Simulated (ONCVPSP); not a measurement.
What the settings do to the ONCV potential of actinium

Base potential:

```json
{"Element": "Ac", "Generator": "ONCVPSP 4.0.1", "Type": "optimised norm-conserving Vanderbilt (ONCV)", "Functional": "revPBE", "Relativity": "fully relativistic", "Frozen core": "[Xe] 4f14 5d10", "Valence charge": "11", "Reference configuration": "6s2 6p6 6d1 7s2", "Partial waves": "6s+7s: rc 2.95 bohr, ncon 5, nbas 9, qcut 3.8 1/bohr, 3 projectors, debl 1 Ha; 6p: rc 2.10 bohr, ncon 3, nbas 6, qcut 4 1/bohr, 2 projectors, debl 1.2 Ha; 6d: rc 3.05 bohr, ncon 5, nbas 10, qcut 3.6 1/bohr, 1 projector; f scattering state at 0.04 Ha: rc 2.10 bohr, ncon 3, nbas 7, qcut 5.5 1/bohr, local", "Local potential": "the f channel", "Core correction": "Teter function, fcfact 4.75, rcfact 1.75"}
```

Open shells are filled in proportion to 2j + 1.

All-electron outer shells of the reference configuration (revPBE, scalar-relativistic, ld1.x):

| shell | level (eV) | outermost node (bohr) | outermost maximum (bohr) |
| --- | --- | --- | --- |
| 5d | -80.12 | 0.45 | 0.86 |
| 6s | -40.56 | 0.84 | 1.47 |
| 6p | -20.11 | 0.95 | 1.75 |
| 7s | -3.90 | 1.90 | 3.76 |
| 6d | -2.22 | 1.17 | 2.65 |

Cutoffs, loose and tight: the cutoffs (Ha) at which the residual kinetic energy of the hardest occupied pseudo-wave falls to 1 and 0.1 mHa per electron. They do not see the model core or the augmentation charge, which bear on the density cutoff. Test errors are all-electron minus pseudo excitation energies from the reference, over the configurations 6s2 6p6 6d1 7s1; 6s2 6p6 6d1 7s0; 6s2 6p6 6d0 7s0; 6s2 6p6 6d1.5 7s1.5. A dash means not determined; rows that change the core or the reference have their own tests. The largest error is taken over the tests solved by every variant that gives reliable tests at all: 6s2 6p6 6d1 7s0; 6s2 6p6 6d1 7s1; 6s2 6p6 6d1.5 7s1.5.

For the base: The cutoffs count occupied waves only; projector 1 of the f channel, the hardest unoccupied one, needs 46 Ha at the loose tolerance.

A true bound ghost makes a file unfit for plane-wave use even where its test errors are small: the radial tests pick states by their node count and pass the ghost by.

| change | outcome | cutoff, loose | cutoff, tight | bound ghosts | GHOST(+) flags above zero | largest test error (meV) |
| --- | --- | --- | --- | --- | --- | --- |
| base | generated | 9.6 Ha | 27 Ha | none | s, p3/2, p1/2 | -95 |
| all radii but the core radius scaled by about 0.78 (s 2.32, p 1.64, d 2.40, f 1.64 bohr) | generated | 35 Ha | 57 Ha | p1/2 | s, p3/2 | -87 |
| all radii but the core radius scaled by about 0.86 (s 2.54, p 1.80, d 2.62, f 1.80 bohr) | generated | 29 Ha | 49 Ha | p3/2 | s, p1/2 | -91 |
| all radii but the core radius scaled by about 1.08 (s 3.20, p 2.28, d 3.30, f 2.28 bohr) | generated | 7.2 Ha | 20 Ha | none | s, p3/2, d5/2, p1/2, d3/2 | -97 |
| all radii but the core radius scaled by about 1.14 (s 3.36, p 2.40, d 3.48, f 2.40 bohr) | generated | 6.5 Ha | 14 Ha | p1/2 | s, p3/2, d5/2, d3/2 | -98 |
| all radii but the core radius scaled by about 1.23 (s 3.62, p 2.58, d 3.74, f 2.58 bohr) | generated | 5.0 Ha | 7.6 Ha | p3/2, p1/2 | s, d5/2, d3/2 | -100 |
| all radii but the core radius scaled by about 1.33 (s 3.92, p 2.80, d 4.06, f 2.80 bohr) | generated | 4.8 Ha | 6.3 Ha | p3/2, p1/2 | s, d5/2, d3/2 | -104 |

Task: What comes out with this change to the base: all radii but the core radius scaled by about 0.92 (s 2.70, p 1.92, d 2.80, f 1.92 bohr)?

Result: outcome: generated; cutoff, loose: 24 Ha; cutoff, tight: 42 Ha; bound ghosts: none; GHOST(+) flags above zero: s, p3/2, p1/2; largest test error (meV): -93.

Reading the sweep of the scale of all radii but the core radius (base = 1) (base included, trends over the rows without a ghost): Bound ghosts are found at 0.78, 0.86, 1.14, 1.23, 1.33.

Time and hardware: 8 timed runs behind this took 5.4 to 6.7 s of wall time each (median 5.8 s), on one thread (processor not recorded).
